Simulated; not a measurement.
The numbers below are computed, except where a source is named.
Species: the fermium ion Fm+. Configuration: [Rn] 5f12 7s1.

Level of theory: scalar-relativistic Kohn-Sham, TASK exchange with Perdew-Wang LDA correlation, spin-polarised, spherical densities, finite nucleus; open shells are filled with parallel spins first (spin-orbit coupling, left out, can overturn this in heavy ions); meta-GGA in the generalised Kohn-Sham scheme; Fermi nuclear charge, rms radius 5.89 fm (estimated from 0.836 A^(1/3) + 0.57 fm) (a radial shooting solver on a logarithmic mesh with Libxc functionals).

Energy parts (eV):
part                       energy
total                  -944083.63
kinetic                1153570.99
electron-nucleus      -2429647.25
Hartree                 346856.56
exchange-correlation    -14863.94

Orbitals (lengths in bohr, moments of r in powers of bohr; <r^-3> diverges for s and p1/2; r(max) is where P^2 peaks):
orbital  occ.  eigenvalue (eV)   <1/r>  <r^-3>    r(max)      <r^2>
1s up       1        -142736.9   143.7       -  0.006919  0.0002051
1s down     1        -142736.9   143.7       -  0.006919  0.0002051
2s up       1        -27636.04   33.96       -   0.04225   0.003029
2s down     1        -27636.02   33.96       -   0.04225   0.003029
2p up       3        -22216.94   26.91   68310   0.03708   0.002847
2p down     3        -22216.93   26.91   68310   0.03708   0.002847
3s up       1        -7182.110   12.41       -    0.1204    0.01945
3s down     1        -7181.701   12.41       -    0.1204    0.01945
3p up       3        -5703.032   10.46   17160    0.1253    0.02164
3p down     3        -5702.591   10.46   17160    0.1253    0.02164
3d up       5        -4577.306   9.589    1749    0.1029    0.01817
3d down     5        -4576.950   9.589    1749    0.1029    0.01817
4s up       1        -1928.781   5.440       -    0.2671    0.08821
4s down     1        -1928.524   5.440       -    0.2671    0.08822
4p up       3        -1445.608   4.671    4732    0.2896     0.1055
4p down     3        -1445.401   4.671    4731    0.2896     0.1055
4d up       5        -1014.973   4.211   447.1    0.2919     0.1141
4d down     5        -1014.729   4.211   447.0    0.2920     0.1140
4f up       7        -578.8737   3.869   102.8    0.2497     0.1079
4f down     7        -578.4581   3.869   102.8    0.2498     0.1079
5s up       1        -451.0856   2.512       -    0.5442     0.3618
5s down     1        -450.0174   2.515       -    0.5439     0.3613
5p up       3        -295.8279   2.132    1218    0.6095     0.4681
5p down     3        -294.4119   2.135    1222    0.6091     0.4673
5d up       5        -147.5445   1.790   96.68    0.6793     0.6329
5d down     5        -145.8213   1.792   97.04    0.6785     0.6323
5f up       7         -12.3456   1.224   11.64    0.8233      1.503
5f down     5         -10.5517   1.219   11.56    0.8225      1.523
6s up       1         -70.6689   1.063       -     1.143      1.771
6s down     1         -69.2978   1.056       -     1.146      1.788
6p up       3         -34.0855  0.8147   185.8     1.393      2.893
6p down     3         -33.0402  0.8141   184.2     1.399      2.850
7s up       1         -10.0305  0.3548       -     3.121      13.91

The highest occupied level is 7s up at -10.031 eV. The electron density at the nucleus is 1.377e+07 e/bohr^3 (large components only). For comparison, the ionisation energy in NIST's Atomic Spectra Database is 12.4 eV (semi-empirical). In exact Kohn-Sham theory the highest level is minus the ionisation energy, but local and semilocal functionals leave it too shallow, through self-interaction and a potential that decays too fast; potentials with the right tail come closer. The density falls to 0.001 e/bohr^3 at r = 4.37 bohr. Spin moment in Bohr magnetons: 3. The spin density at the nucleus is 347.9 e/bohr^3 (1s 2.2, 2s -1.3, 3s -15.1, 4s 15.3, 5s -46.0, 6s 46.8, 7s 346.0). Summed over all electrons, <r^2> = 66.53 bohr^2, which gives a Langevin (diamagnetic) susceptibility term of -52.7 x 10^-6 cm^3/mol.

Empty levels of this run are not shown, since the potential may be unsettled where no density lies.

Run time: the run behind this took 0.36 s of wall time on one thread of Arm Neoverse V2. The host was shared with other jobs, which can slow a run.
